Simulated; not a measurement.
`C[B](C)[ZnH]` + H₂ → `C[BH][ZnH]` + CH₄ at 700 K and 1 bar (hydrogenolysis of a B–C bond).

Calculated with an electronic-structure code (gas phase, PBE0-D4/def2-TZVP geometries, no zero-point term in ΔE). CCSD(T)/CBS adds triple-zeta CCSD(T) − MP2 to the extrapolated MP2 energy (def2 sets, frozen cores). This one scheme is used for every species. Scalar relativity is left out up to krypton.

```
       species  CCSD(T)/CBS energy (Eh)  H − E (kJ/mol)  S (J/(mol·K))
`C[B](C)[ZnH]`              -1883.46486           293.3          477.6
            H₂                 -1.17544            46.8          155.3
  `C[BH][ZnH]`              -1844.18606           200.1          391.6
           CH₄                -40.46206           145.9          224.0
```

H − E and S are ideal-gas, rigid-rotor, harmonic terms from PBE0-D4/def2-TZVP, for one conformer and one mirror image of each species. The MP2-based limit puts H₂ 0.8 mEh under its directly extrapolated value; such offsets cancel only in part. 1 Eh = 2625.50 kJ/mol, R = 8.31446 J/(mol·K).

Q: By hand: ΔE, ΔH, ΔS and ΔG.

A: ΔE = (-1844.18606) + (-40.46206) − (-1883.46486) − (-1.17544) = -0.00782 Eh = -20.5 kJ/mol. Δ(H − E) = 200.1 + 145.9 − 293.3 − 46.8 = 5.9, so ΔH = -14.6 kJ/mol. ΔS = 391.6 + 224.0 − 477.6 − 155.3 = -17.3 J/(mol·K). ΔG = -14.6 − 700 × (-17.3)/1000 = -2.5 kJ/mol.

Q: By hand: the equilibrium constant, and the temperature at which ΔG would vanish if ΔH and ΔS stayed fixed.

A: log₁₀ K = −ΔG/(RT ln 10) = 0.2. ΔG = 0 at ΔH/ΔS = 844 K, though so small a ΔS makes that figure unsure.

TΔS isn't small against ΔH here. The sign of ΔG lies within the doubt. A doubt of 5 kJ/mol in ΔE shifts log₁₀ K by 0.4 here. Other conformers and mirror images would add mixing entropy, several J/(mol·K) or more a flexible species. Modes under 60 cm⁻¹, often nearly free rotors, make the harmonic entropy too high. These are equilibria of isolated gas molecules and say nothing of rates. Largest T1 diagnostic: 0.014 (customary marks: 0.02 for closed shells, 0.045 for open ones).

Wall-clock times of runs on species here (2 to 11 atoms): PBE0-D4/def2-TZVP relaxation (4 runs), 0.15 to 32 s each; PBE0-D4/def2-TZVP vibrational analysis (4 runs), 0.15 s to 2.2 min each. They ran on 2 to 4 threads of Arm Neoverse V1 or Arm Neoverse V2 (where recorded). Some hosts were shared, and the program was a development build.
